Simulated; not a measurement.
Someone proposes this structure and relaxes it. [Ge5]+, start arrangement: zigzag chain.

```xyz
5

Ge    -0.4712     0.0000    -4.0994
Ge     0.7068     0.0000    -2.0497
Ge    -0.4712     0.0000     0.0000
Ge     0.7068     0.0000     2.0497
Ge    -0.4712     0.0000     4.0994
```
Charge +1, spin multiplicity 2.

Q: Describe the outcome of relaxing it with PBE0-D3(BJ)/def2-TZVP, unrestricted.

A: After 26 energy evaluations the energy has fallen by 257.1 kJ/mol and the atoms rearrange to a network that is planar, 7 bonds (2 Ge with 2 neighbours, 2 Ge with 3 neighbours, 1 Ge with 4 neighbours). Against the start: Newly counted as bonds: Ge1–Ge3 (4.10 → 2.53 Å), Ge1–Ge5 (8.20 → 2.38 Å), Ge3–Ge5 (4.10 → 2.53 Å). The end point (C2v): minimum.

Final geometry:
Bond lengths (Å): Ge1–Ge2 2.459, Ge1–Ge3 2.533, Ge1–Ge5 2.380, Ge2–Ge3 2.550, Ge3–Ge4 2.550, Ge3–Ge5 2.533, Ge4–Ge5 2.459; angles (°): Ge2–Ge1–Ge3 61.4, Ge2–Ge1–Ge5 123.4, Ge3–Ge1–Ge5 62.0, Ge1–Ge2–Ge3 60.7, Ge1–Ge3–Ge2 57.9, Ge1–Ge3–Ge4 113.9, Ge1–Ge3–Ge5 56.0, Ge2–Ge3–Ge4 171.7, Ge2–Ge3–Ge5 113.9, Ge4–Ge3–Ge5 57.9, Ge3–Ge4–Ge5 60.7, Ge1–Ge5–Ge3 62.0, Ge1–Ge5–Ge4 123.4, Ge3–Ge5–Ge4 61.4.

Another start of this set ends 42.0 kJ/mol lower at this level (three-dimensional, 6 bonds (3 Ge with 2 neighbours, 2 Ge with 3 neighbours); C2v). At the end point <S²> = 0.78. The multiplicity was held at 2; other spin states were not compared, and one may lie lower. Bonds are judged by distance (1.2 times the sum of covalent radii, 1.32 for bridging hydrogen, 1.5 where pieces are held stiffly; atoms across a flat four-ring of two O, N, S or halogen bridges, and doubly bridged s-block atoms, are not joined).
